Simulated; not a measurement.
Ligand exchange: In(CH3)Cl2 + C2H5ClSn → InCl3 + C3H8Sn

Species: In(CH3)Cl2, singlet; C2H5ClSn `C=[CH][SnH2][Cl]`, singlet; InCl3 `[Cl][In]([Cl])[Cl]`, singlet; C3H8Sn `C=[CH][SnH2][CH3]`, singlet. The partners trade CH3 for Cl: In–CH3 and Sn–Cl bonds give way to In–Cl and Sn–CH3.

Shapes, held fixed at every level: PBE0-D4/def2-TZVP. Flexible molecules stand in one conformer, not always the lowest. Programs: an electronic-structure code. Electronic energies: no zero-point or thermal term.

Question: Estimate ΔE of this reaction.

Answer: The highest level, CCSD(T)/def2-TZVPP, gives ΔE = +5.5 kJ/mol; the levels span +0.1 to +12.7. The column of differences is taken from that level and isn't an error. No measured value is set beside it here. For atoms past krypton def2 sets carry core potentials with scalar relativity. Outer-core shells of In, Sn are correlated, in sets that cover them unevenly.

```
              level                   kind  ΔE (kJ/mol)  less CCSD(T)/def2-TZVPP
  PBE-D4/def2-TZVPP                    GGA        +12.7                     +7.2
BHLYP-D4/def2-TZVPP          global hybrid         +9.6                     +4.1
 PBE0-D4/def2-TZVPP          global hybrid        +10.4                     +4.9
  B2PLYP/def2-TZVPP          double hybrid        +11.4                     +5.9
       MP2/def2-SVP    perturbation theory         +0.1                     -5.4
    CCSD/def2-TZVPP  coupled cluster or CI         +5.9                     +0.4
 CCSD(T)/def2-TZVPP  coupled cluster or CI         +5.5                      0.0
```

Timing: 27 timed runs behind this (inputs of 4 to 12 atoms) took 1.3 s to 1.9 min of wall time each (median 3.1 s), on 2 to 4 threads of various Arm Neoverse and Intel Xeon processors (where recorded). For example: PBE-D4/def2-TZVPP single point (4 runs), 1.3 to 2.3 s each; CCSD(T)/def2-TZVPP single point (4 runs), 26 s to 1.7 min each. The times give a sense of scale, and aren't a controlled comparison. Some hosts were shared with other jobs. The program was a development build.
